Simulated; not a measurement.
Reactions of C₈H₁₈ (`CCCC(C)(C)CC`).

Computed with an electronic-structure code on PBE0-D4/def2-TZVP structures; ΔE is electronic, products minus reactants. CCSD(T)/CBS adds triple-zeta CCSD(T) − MP2 to the extrapolated MP2 energy (def2 sets, frozen cores). This one scheme is used for every species, atoms too. DFT in def2-TZVPP. No spin–orbit coupling; open shells (•) take unrestricted orbitals. Spin–orbit coupling would lower the free atoms: a little for C. For Br, Ge, Se outer-core shells are correlated without core-valence functions, so the limit isn't a true one: a few kJ/mol of doubt a bond, and 10 to 20 or more in all where bonds break to atoms. Scalar relativity is left out up to krypton. Each species was taken in one conformer, which may not be the lowest.

| reaction | B2PLYP (eV) | CCSD(T)/CBS(def2) (eV) |
| --- | --- | --- |
| `CCCC(C)(C)CC` + `CB(N)Cl` → `CNB(C)Cl` + `CCC(C)(C)CC` | 0.31 | 0.33 |
| `CCCC(C)(C)CC` → `CCCCC(C)(C)C` | -0.07 | -0.03 |
| `CCCC(C)(C)CC` → `CC(C)CCC(C)C` | -0.06 | -0.01 |
| `CCCC(C)(C)CC` → `CCC(C)(C)CC` + `[CH2]` (triplet) | 4.40 | 4.52 |
| `CCCC(C)(C)CC` + CH₃NH₂ → `CCCNC` + `CCC(C)C` | 0.16 | 0.29 |
| `CCCC(C)(C)CC` → 8 C• + 18 H• | 106.49 | 107.58 |
| `CCCC(C)(C)CC` → `CC[C@@H](C)[C@H](C)CC` | 0.06 | 0.08 |
| `CCCC(C)(C)CC` + `N=C[SeH]` → `CC[Se]C=N` + `CCCC(C)C` | -0.14 | -0.05 |
| `CCCC(C)(C)CC` + `[CH3][GeH]([OH])[F]` → `CC[O][GeH]([CH3])[F]` + `CCCC(C)C` | 0.36 | 0.50 |
| `CCCC(C)(C)CC` + `O[SiH](O)Br` → `CO[SiH](O)Br` + `CCCC(C)(C)C` | 0.46 | 0.54 |

Largest T1 diagnostic: 0.012, for `CC[Se]C=N`.

Wall times of runs on species here (3 to 26 atoms): PBE0-D4/def2-TZVPP single point (19 runs), 0.5 to 21 s each on 2 to 6 threads, plus one NVIDIA H100 GPU for 9 of the runs; PBE0-D4/def2-TZVP vibrational analysis (8 runs), 1.9 s to 2.7 min each on 2 to 4 threads. They ran on various AMD EPYC, Arm Neoverse and Intel Xeon processors (where recorded). Some hosts and some GPUs were shared, and the program was a development build.
